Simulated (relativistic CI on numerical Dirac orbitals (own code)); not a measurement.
## Line list: Forbidden lines, Fl CXIV

Computed by Dirac equation for one electron, model QED (radiative potential, 1s self-energy scaled to tabulated hydrogen-like ionisation energies) (own radial code, finite nucleus).

Configurations in the expansion: 1s, 2s, 2p, 3s, 3p, 3d, 4s, 4p, 4d, 4f, 5s, 5p, 5d, 5f, 5g, 6s, 6p, 6d. Levels of other configurations are missing.

```csv
λ vac (nm),Lower,Upper,Type,A (s⁻¹),gf,Branching (%)
0.00564,1s ²S1/2 [1],6d ²D5/2 [30],E2,1.21e+14,3.46e-04,7.7
0.00565,1s ²S1/2 [1],6p ²P°3/2 [29],M2,8.10e+13,1.55e-04,2.2
0.00565,1s ²S1/2 [1],6d ²D3/2 [28],E2,1.77e+14,3.39e-04,8.6
0.00566,1s ²S1/2 [1],6s ²S1/2 [27],M1,1.25e+14,1.20e-04,14.1
0.00570,1s ²S1/2 [1],5d ²D5/2 [22],E2,1.98e+14,5.78e-04,7.4
0.00571,1s ²S1/2 [1],5p ²P°3/2 [20],M2,1.39e+14,2.72e-04,2.2
0.00571,1s ²S1/2 [1],5d ²D3/2 [19],E2,2.93e+14,5.73e-04,8.3
0.00573,1s ²S1/2 [1],5s ²S1/2 [18],M1,2.17e+14,2.13e-04,15.0
0.00581,1s ²S1/2 [1],4d ²D5/2 [15],E2,3.44e+14,1.04e-03,6.7
0.00582,1s ²S1/2 [1],4p ²P°3/2 [13],M2,2.69e+14,5.46e-04,2.2
0.00582,1s ²S1/2 [1],4d ²D3/2 [12],E2,5.21e+14,1.06e-03,7.8
0.00587,1s ²S1/2 [1],4s ²S1/2 [11],M1,4.23e+14,4.37e-04,16.8
0.00606,1s ²S1/2 [1],3d ²D5/2 [9],E2,5.94e+14,1.96e-03,5.2
0.00608,1s ²S1/2 [1],3p ²P°3/2 [8],M2,6.08e+14,1.35e-03,2.2
0.00608,1s ²S1/2 [1],3d ²D3/2 [7],E2,9.34e+14,2.07e-03,6.3
0.00621,1s ²S1/2 [1],3s ²S1/2 [6],M1,9.64e+14,1.11e-03,22.0
0.00752,1s ²S1/2 [1],2s ²S1/2 [3],M1,2.45e+15,4.15e-03,n/a
0.02339,2p ²P°1/2 [2],5f ²F°5/2 [21],E2,6.36e+13,3.13e-03,4.5
0.02535,2p ²P°1/2 [2],4f ²F°5/2 [14],E2,8.69e+13,5.02e-03,3.3
0.03119,2s ²S1/2 [3],3d ²D5/2 [9],E2,2.98e+14,2.60e-02,2.6
0.03171,2p ²P°3/2 [4],5f ²F°7/2 [24],E2,7.78e+13,9.39e-03,6.0
0.03533,2p ²P°3/2 [4],4f ²F°7/2 [16],E2,1.15e+14,1.71e-02,4.7
0.09034,3d ²D3/2 [7],5g ²G7/2 [23],E2,2.25e+13,2.20e-02,2.9
0.09600,3d ²D5/2 [9],5g ²G9/2 [25],E2,2.37e+13,3.28e-02,3.2
```

Terms are leading LS components. Brackets give the number of a level in order of energy, since labels repeat. The list gives strong lines, with weight on those to low levels. Levels whose partners in the same complex of configurations lie outside the list can be far off, and so can their lines. Rates are taken at the computed energies, electric ones in the length gauge.

A run of the calculation behind this took 1.2 s of wall time on one thread (processor not recorded).
